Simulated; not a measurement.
The numbers below are computed, except where a source is named.
Species: Ts. Configuration: [Rn] 5f14 6d8 7s2 7p5 7d2 (a chosen configuration; the ground configuration is not known). Code: a radial shooting solver on a logarithmic mesh with Libxc functionals. Model: Dirac Kohn-Sham, LDA (Slater exchange, Perdew-Wang correlation), spin-unpolarised, spherical densities, finite nucleus; open shells fill j = l - 1/2 first; Fermi nuclear charge, rms radius 6.13 fm (estimated from 0.836 A^(1/3) + 0.57 fm).

Spin-orbit splittings of the eigenvalues, e(l+1/2) - e(l-1/2), with zeta = 2 splitting/(2l+1) and mean radii in bohr:

2p: occ. 6; splitting (eV) 14010; zeta (eV) 9340; <r> j=l-1/2 0.02802; <r> j=l+1/2 0.04238
3p: occ. 6; splitting (eV) 3414; zeta (eV) 2276; <r> j=l-1/2 0.09032; <r> j=l+1/2 0.1159
3d: occ. 10; splitting (eV) 547.6; zeta (eV) 219.1; <r> j=l-1/2 0.09852; <r> j=l+1/2 0.1053
4p: occ. 6; splitting (eV) 987.6; zeta (eV) 658.4; <r> j=l-1/2 0.2061; <r> j=l+1/2 0.2523
4d: occ. 10; splitting (eV) 151.0; zeta (eV) 60.38; <r> j=l-1/2 0.2431; <r> j=l+1/2 0.2550
4f: occ. 14; splitting (eV) 45.08; zeta (eV) 12.88; <r> j=l-1/2 0.2337; <r> j=l+1/2 0.2392
5p: occ. 6; splitting (eV) 293.5; zeta (eV) 195.7; <r> j=l-1/2 0.4187; <r> j=l+1/2 0.5072
5d: occ. 10; splitting (eV) 40.05; zeta (eV) 16.02; <r> j=l-1/2 0.5306; <r> j=l+1/2 0.5556
5f: occ. 14; splitting (eV) 9.188; zeta (eV) 2.625; <r> j=l-1/2 0.6192; <r> j=l+1/2 0.6336
6p: occ. 6; splitting (eV) 69.51; zeta (eV) 46.34; <r> j=l-1/2 0.8641; <r> j=l+1/2 1.071
6d: occ. 8; splitting (eV) 6.752; zeta (eV) 2.701; <r> j=l-1/2 1.273; <r> j=l+1/2 1.348
7p: occ. 5; splitting (eV) 10.46; zeta (eV) 6.971; <r> j=l-1/2 2.031; <r> j=l+1/2 2.691
7d: occ. 2; splitting (eV) 0.2690; zeta (eV) 0.1076; <r> j=l-1/2 5.123; <r> j=l+1/2 5.686

Time and hardware: the run behind this took 0.2 s on one thread (processor not recorded).
